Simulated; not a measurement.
Reactions of C2H7BOSi (`CC1([SiH3])BO1`).

Program: an electronic-structure code. Geometries: PBE0-D4/def2-TZVP. ΔE: electronic, gas phase. CCSD(T)/CBS is the MP2 limit (def2-TZVPP, def2-QZVPP) plus CCSD(T) − MP2 in def2-TZVPP, frozen cores. This one scheme is used for every species. Elements past krypton have def2 core potentials. For Br, Ga, In, Mg outer-core shells are correlated without core-valence functions, which leaves a few kJ/mol of doubt a bond. Scalar relativity is left out up to krypton. Each species was taken in one conformer, which may not be the lowest.

```json
{"reaction": "`CC1([SiH3])BO1` + `[OH][InH][Br]` → `[SiH3][O][InH][Br]` + `CC1BO1`", "MP2/CBS(def2) (kcal/mol)": "-27.9", "CCSD(T)/CBS(def2) (kcal/mol)": "-27.7"}
{"reaction": "`CC1([SiH3])BO1` + `[F][Mg][SH]` → `C[S][Mg][F]` + `[SiH3]C1BO1`", "MP2/CBS(def2) (kcal/mol)": "10.2", "CCSD(T)/CBS(def2) (kcal/mol)": "10.1"}
{"reaction": "`CC1([SiH3])BO1` + `BNB` → `BN(B)C` + `[SiH3]C1BO1`", "MP2/CBS(def2) (kcal/mol)": "11.4", "CCSD(T)/CBS(def2) (kcal/mol)": "10.7"}
{"reaction": "`CC1([SiH3])BO1` + `[NH2][AlH][Cl]` → `[SiH3][NH][AlH][Cl]` + `CC1BO1`", "MP2/CBS(def2) (kcal/mol)": "-14.2", "CCSD(T)/CBS(def2) (kcal/mol)": "-14.0"}
{"reaction": "`CC1([SiH3])BO1` + `CCCO` → `OCCC[SiH3]` + `CC1BO1`", "MP2/CBS(def2) (kcal/mol)": "0.5", "CCSD(T)/CBS(def2) (kcal/mol)": "0.4"}
{"reaction": "`CC1([SiH3])BO1` + `OC(O)=S` → `OC(=S)O[SiH3]` + `CC1BO1`", "MP2/CBS(def2) (kcal/mol)": "-25.2", "CCSD(T)/CBS(def2) (kcal/mol)": "-24.7"}
{"reaction": "`CC1([SiH3])BO1` + `[OH][Al]([OH])[O][SiH3]` → `[OH][Al]([O][SiH3])[O][SiH3]` + `CC1BO1`", "MP2/CBS(def2) (kcal/mol)": "-27.4", "CCSD(T)/CBS(def2) (kcal/mol)": "-27.4"}
{"reaction": "`CC1([SiH3])BO1` + `[GaH3]` → `[SiH3][GaH2]` + `CC1BO1`", "MP2/CBS(def2) (kcal/mol)": "-5.0", "CCSD(T)/CBS(def2) (kcal/mol)": "-6.5"}
```

Largest T1 diagnostic: 0.016, for `OC(O)=S`.

Wall-clock times of runs on species here (4 to 15 atoms): PBE0-D4/def2-TZVPP single point (19 runs), 0.55 to 5.5 s each; PBE0-D4/def2-TZVP vibrational analysis (15 runs), 8 s to 3.2 min each. They ran on 2 to 8 threads of various AMD EPYC, Arm Neoverse and Intel Xeon processors (where recorded). Some hosts were shared, so the times are rough. The program was a development build.
